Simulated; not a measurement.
Results of a calculation; reference values are marked as such.
Problem. The thorium ion Th4+, [Rn]. Level of theory: non-relativistic Kohn-Sham, PBE, spin-polarised, spherical densities, point nucleus (a radial shooting solver on a logarithmic mesh with Libxc functionals). Every spin shell is full or empty, so the densities are truly spherical. Functionals are evaluated on that one density, not self-consistently. Rank these orbital-free kinetic functionals by their error against the exact value of the orbitals, and give that value: Thomas-Fermi, von Weizsacker, TF + vW, TF + vW/9, TF + vW/5, LC94, APBEK, Perdew 92, Thakkar, Pearson, PG1, DePristo-Kress, Ernzerhof.

Solution. Exact: 24356.2 hartree. From best to worst, with 100 (|E| - |E exact|)/|E exact| (equal figures are ties): LC94 +0.04, APBEK +0.06, DePristo-Kress -0.19, Ernzerhof -0.45, Perdew 92 -0.64, TF + vW/9 -0.65, Pearson -0.79, Thakkar -0.80, TF + vW/5 +2.38, Thomas-Fermi -4.43, PG1 +11.87, TF + vW +29.60, von Weizsacker -65.97.

Timing: the calculation behind this needed 0.32 s of wall time on one thread (processor not recorded).
